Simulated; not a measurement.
`[ZnH][O][SiH2]Br` + `BC` → `B[SiH2]Br` + `C[O][ZnH]`  (redistribution)

Program: an electronic-structure code. Geometries: PBE0-D4/def2-TZVP. ΔE: electronic, gas phase. CBS: MP2 limit from def2 TZ/QZ plus the TZ coupled-cluster correction, frozen cores. This one scheme is used for every species. DFT in def2-TZVPP. HSE06 is defined as in plane-wave codes. For Br outer-core shells are correlated without core-valence functions, which leaves a few kJ/mol of doubt a bond. Scalar relativity is left out up to krypton. One conformer a species, not always the lowest.

```tsv
level	ΔE (kcal/mol)	difference from CCSD(T)/CBS
revPBE-D4	59.1	-6.7
r2SCANh-D4	65.3	-0.5
r2SCAN0-D4	66.1	0.3
HSE06-D4	62.2	-3.6
r2SCAN0	65.9	0.1
LC-ωPBE	62.8	-3.0
RPA@PBE/def2-TZVPP	62.1	-3.7
HF/def2-TZVPP	66.5	0.7
HF/def2-QZVPP	66.8	1.0
MP2/def2-QZVPP	68.7	2.9
CCSD(T)/CBS	65.8	0
```

Largest T1 diagnostic among the species: 0.017.

From r2SCAN to r2SCAN0 (25 % exact exchange), in def2-TZVPP and without D4, ΔE moves by +1.2 kcal/mol. The D4 term adds +0.9 kcal/mol with B3LYP and +0.5 kcal/mol with PBE0; it sums over pairs of atoms, weighted by their polarisabilities, and B3LYP, whose exchange is more repulsive, gets the larger term.

B3LYP here is the variant with VWN-RPA as its local correlation; programs differ in this.

Wall-clock times of runs on species here (7 atoms): revPBE-D4/def2-TZVPP single point (4 runs), 1.2 to 2 s each; PBE0-D4/def2-TZVP vibrational analysis (4 runs), 38 s to 2.1 min each. They ran on 2 to 4 threads of various AMD EPYC and Arm Neoverse processors (where recorded). Some hosts were shared with other jobs. The program was a development build.
